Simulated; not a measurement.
Reaction: BNH4 (SMILES BN) → BNH3 (SMILES N[BH], doublet) + H (doublet) (the B-H bond breaks)
Each species at its own B3LYP-D3(BJ)/def2-TZVP minimum.

Property: bond dissociation energy (enthalpy at 298 K, B3LYP-D3(BJ) rigid-rotor harmonic-oscillator terms), in kcal/mol. Radicals and triplets start from unrestricted determinants; spin-orbit coupling is neglected. CBS(X,Y): correlation extrapolated as X^-3, Hartree-Fock from the larger set. A bracket is a step between two methods taken in the basis named. The functionals are non-relativistic, so their misses hold any scalar relativity. Double hybrids freeze cores in their MP2 part. '+ core + X2C': CCSD(T) terms for core correlation (cc-pwCVTZ) and scalar relativity (cc-pVTZ-DK). For partners of very few electrons the exact lower level stands in for a higher one.

CCSD(T)/CBS(cc-pVTZ,cc-pVQZ) + [CCSDT(Q) - CCSD(T)]/cc-pVTZ + [CCSDTQ - CCSDT(Q)]/cc-pVDZ + core + X2C gives 106.2 kcal/mol.

Task: How far off this value is PBE/def2-TZVPD, in which direction, and which of these levels come nearer: r2SCAN/def2-TZVPD, B3LYP/def2-TZVPD, PBE0/def2-TZVPD, wB97M-V/def2-TZVPD, B2PLYP/def2-TZVPD, CCSD(T)/CBS(cc-pVTZ,cc-pVQZ) + core + X2C?

Result: PBE gives 100.8 kcal/mol, 5.4 kcal/mol below it. Differences of the others: r2SCAN/def2-TZVPD -5.8; B3LYP/def2-TZVPD -1.5; PBE0/def2-TZVPD -4.9; wB97M-V/def2-TZVPD 0.6; B2PLYP/def2-TZVPD -2.0; CCSD(T)/CBS(cc-pVTZ,cc-pVQZ) + core + X2C 0.1 kcal/mol. Nearer than PBE: B3LYP/def2-TZVPD, PBE0/def2-TZVPD, wB97M-V/def2-TZVPD, B2PLYP/def2-TZVPD, CCSD(T)/CBS(cc-pVTZ,cc-pVQZ) + core + X2C.
